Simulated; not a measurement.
Results of a calculation; reference values are marked as such.
Sg30+, 76 electrons, occupied as [Xe] 4f14 5d8 (the NIST ground configuration). Level of theory: scalar-relativistic Kohn-Sham, r2SCAN, spin-polarised, spherical densities, finite nucleus; open shells are filled with parallel spins first (spin-orbit coupling, left out, can overturn this in heavy ions); meta-GGA in the generalised Kohn-Sham scheme; Fermi nuclear charge, rms radius 5.97 fm (estimated from 0.836 A^(1/3) + 0.57 fm) (a radial shooting solver on a logarithmic mesh with Libxc functionals).

X-ray form factor f0, the Fourier transform of the density (f0(0) = 76):

sin(theta)/lambda (1/angstrom),f0 (electrons)
0.05,75.838
0.1,75.355
0.15,74.564
0.2,73.483
0.25,72.136
0.3,70.555
0.4,66.827
0.5,62.594
0.6,58.147
0.8,49.555
1,42.272
1.25,35.307
1.5,30.073
2,22.324

Cost: the calculation behind this needed 0.32 s of wall time on one thread (processor not recorded).
